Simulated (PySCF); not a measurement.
C₃H₉FSi₂, SMILES F/C=C(/[SiH3])C[SiH3].

Geometry: B3LYP-D3(BJ)/def2-SVP. The structure was generated by enumeration; whether it is a known compound was not checked. The values are those of a single conformer.

Two levels are set side by side: TDA-PBE/def2-SVPD (PySCF) and TDA-ωB97X/def2-SVPD (PySCF). Vertical, same geometry. The lowest singlet is HOMO→LUMO+1 99 % with PBE and HOMO→LUMO+1 69 % with the other functional; states are paired by order. Differences are taken from unrounded values.

```
quantity                               TDA-ωB97X  TDA-PBE  TDA-PBE minus TDA-ωB97X
-------------------------------------  ---------  -------  -----------------------
lowest singlet excitation (eV)              6.95     5.60                    -1.36
lowest triplet excitation (TDA) (eV)        4.17     4.08                    -0.08
first bright state (f over 0.05) (eV)       7.13     6.37                    -0.75
its oscillator strength                     0.41     0.19                    -0.22
```

Functionals without exact exchange tend to place singlet excitations lower, as here. Differences between two approximate levels are no errors against the true value.

Rough cost on one machine, each run with all the roots and properties that it gave: TDA-ωB97X against TDA-PBE about 6 times.
